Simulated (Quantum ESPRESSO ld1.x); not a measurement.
Values are calculated unless marked as measured or tabulated.
The run below uses ld1.x (Quantum ESPRESSO 7.5).

```
 &input
    atom='Am',
    iswitch=1,
    rel=0,
    lsd=1,
    dft='PZ',
    config='[Rn] 5f4',
    verbosity='high',
    prefix='ld1',
    max_out_wfc=37,
    file_charge='ld1.rho',
 /
```

Command: `OMP_NUM_THREADS=1 ld1.x < ld1.in > ld1.out`

Output (excerpt):

```
     Program LD1 v.7.5 starts

     --------------------------- All-electron run ----------------------------

     atomic number is 95.00
     dft =PZ   lsd =1 sic =0 latt =0  beta=0.20 tr2=1.0E-14
     Exchange-correlation= PZ
                           (   1   1   0   0   0   0   0)
     mesh =2021 r(mesh) = 100.09534 a.u. xmin = -7.00 dx = 0.00800
     1 Ry =  13.60569312 eV

     n l     nl                  e(Ry)          e(Ha)          e(eV)
     1 0     1S 1( 1.00)   -7892.590162445   -3946.295081223-107384.1596958
     2 0     2S 1( 1.00)   -1381.819710605    -690.909855302 -18800.6149338
     2 1     2P 1( 3.00)   -1338.845859788    -669.422929894 -18215.9259073
     3 0     3S 1( 1.00)    -355.373493884    -177.686746942  -4835.1027018
     3 1     3P 1( 3.00)    -334.138969380    -167.069484690  -4546.1922778
     4 0     4S 1( 1.00)     -94.473651169     -47.236825584  -1285.3795060
     4 1     4P 1( 3.00)     -84.560828848     -42.280414424  -1150.5086875
     3 2     3D 1( 5.00)    -294.336232444    -147.168116222  -4004.6484536
     5 0     5S 1( 1.00)     -24.225422965     -12.112711482   -329.6036706
     5 1     5P 1( 3.00)     -20.288421578     -10.144210789   -276.0380379
     4 2     4D 1( 5.00)     -66.013747411     -33.006873706   -898.1627892
     6 0     6S 1( 1.00)      -6.690588675      -3.345294337    -91.0300963
     5 2     5D 1( 5.00)     -13.338868462      -6.669434231   -181.4845509
     4 3     4F 1( 7.00)     -40.219108557     -20.109554279   -547.2088487
     6 1     6P 1( 3.00)      -5.458673787      -2.729336893    -74.2690404
     5 3     5F 1( 4.00)      -5.227040697      -2.613520348    -71.1175117
     1 0     1S 2( 1.00)   -7892.590245157   -3946.295122578-107384.1608211
     2 0     2S 2( 1.00)   -1381.813988839    -690.906994420 -18800.5370852
     2 1     2P 2( 3.00)   -1338.842463942    -669.421231971 -18215.8797044
     3 0     3S 2( 1.00)    -355.322661946    -177.661330973  -4834.4110981
     3 1     3P 2( 3.00)    -334.091615414    -167.045807707  -4545.5479943
     4 0     4S 2( 1.00)     -94.445355771     -47.222677885  -1284.9945275
     4 1     4P 2( 3.00)     -84.531408961     -42.265704481  -1150.1084096
     3 2     3D 2( 5.00)    -294.299789875    -147.149894938  -4004.1526272
     5 0     5S 2( 1.00)     -24.050931341     -12.025465670   -327.2295911
     5 1     5P 2( 3.00)     -20.107748726     -10.053874363   -273.5798586
     4 2     4D 2( 5.00)     -65.981033989     -32.990516994   -897.7177004
     6 0     6S 2( 1.00)      -6.573205554      -3.286602777    -89.4330176
     5 2     5D 2( 5.00)     -13.147932504      -6.573966252   -178.8867349
     4 3     4F 2( 7.00)     -40.174299344     -20.087149672   -546.5991883
     6 1     6P 2( 3.00)      -5.361824329      -2.680912164    -72.9513364
     5 3     5F 2( 0.00)      -5.042096120      -2.521048060    -68.6012125

     final scf error:  1.5E-15 reached in  26 iterations

     Etot =  -55368.429993 Ry,  -27684.214997 Ha, -753325.867192 eV
     Total magnetization:    4.00 Bohr mag.

     Ekin =   55353.897605 Ry,   27676.948803 Ha,  753128.143980 eV
     Encl = -130963.370385 Ry,  -65481.685193 Ha,-1781847.427812 eV
     Eh   =   21133.003485 Ry,   10566.501742 Ha,  287529.160182 eV
     Exc  =    -891.960698 Ry,    -445.980349 Ha,  -12135.743541 eV

     normalization and overlap integrals

     s(1S/1S) =  1.000000  <r> =   0.0159  <r2> =    0.0003  r(max) =   0.0106
     s(2S/2S) =  1.000000  <r> =   0.0665  <r2> =    0.0052  r(max) =   0.0569
     s(2P/2P) =  1.000000  <r> =   0.0561  <r2> =    0.0038  r(max) =   0.0441
     s(3S/3S) =  1.000000  <r> =   0.1653  <r2> =    0.0311  r(max) =   0.1548
     s(3P/3P) =  1.000000  <r> =   0.1566  <r2> =    0.0283  r(max) =   0.1440
     s(4S/4S) =  1.000000  <r> =   0.3509  <r2> =    0.1384  r(max) =   0.3363
     s(4P/4P) =  1.000000  <r> =   0.3496  <r2> =    0.1383  r(max) =   0.3309
     s(3D/3D) =  1.000000  <r> =   0.1355  <r2> =    0.0213  r(max) =   0.1124
     s(5S/5S) =  1.000000  <r> =   0.7150  <r2> =    0.5703  r(max) =   0.6799
     s(5P/5P) =  1.000000  <r> =   0.7423  <r2> =    0.6172  r(max) =   0.7020
     s(4D/4D) =  1.000000  <r> =   0.3445  <r2> =    0.1361  r(max) =   0.3179
     s(6S/6S) =  1.000000  <r> =   1.5103  <r2> =    2.5321  r(max) =   1.4192
     s(5D/5D) =  1.000000  <r> =   0.8143  <r2> =    0.7504  r(max) =   0.7484
     s(4F/4F) =  1.000000  <r> =   0.3286  <r2> =    0.1255  r(max) =   0.2666
     s(6P/6P) =  1.000000  <r> =   1.6443  <r2> =    3.0083  r(max) =   1.5252
     s(5F/5F) =  1.000000  <r> =   1.0623  <r2> =    1.3184  r(max) =   0.8853
     s(1S/1S) =  1.000000  <r> =   0.0159  <r2> =    0.0003  r(max) =   0.0106
     s(2S/2S) =  1.000000  <r> =   0.0665  <r2> =    0.0052  r(max) =   0.0569
     s(2P/2P) =  1.000000  <r> =   0.0561  <r2> =    0.0038  r(max) =   0.0441
     s(3S/3S) =  1.000000  <r> =   0.1653  <r2> =    0.0311  r(max) =   0.1548
     s(3P/3P) =  1.000000  <r> =   0.1566  <r2> =    0.0283  r(max) =   0.1440
     s(4S/4S) =  1.000000  <r> =   0.3508  <r2> =    0.1383  r(max) =   0.3363
     s(4P/4P) =  1.000000  <r> =   0.3496  <r2> =    0.1383  r(max) =   0.3309
     s(3D/3D) =  1.000000  <r> =   0.1355  <r2> =    0.0213  r(max) =   0.1124
     s(5S/5S) =  1.000000  <r> =   0.7140  <r2> =    0.5689  r(max) =   0.6799
     s(5P/5P) =  1.000000  <r> =   0.7412  <r2> =    0.6157  r(max) =   0.7020
     s(4D/4D) =  1.000000  <r> =   0.3444  <r2> =    0.1360  r(max) =   0.3179
     s(6S/6S) =  1.000000  <r> =   1.5225  <r2> =    2.5727  r(max) =   1.4192
     s(5D/5D) =  1.000000  <r> =   0.8135  <r2> =    0.7494  r(max) =   0.7424
     s(4F/4F) =  1.000000  <r> =   0.3285  <r2> =    0.1254  r(max) =   0.2666
     s(6P/6P) =  1.000000  <r> =   1.6602  <r2> =    3.0662  r(max) =   1.5374
     s(5F/5F) =  1.000000  <r> =   1.0707  <r2> =    1.3436  r(max) =   0.8853

     ------------------------ End of All-electron run ------------------------
```

Run on one thread of a shared host, so times are rough (Intel(R) Xeon(R) Processor @ 2.60GHz): 0.55 s of CPU time, 0.9 s wall, 26 iterations on 2021 mesh points.
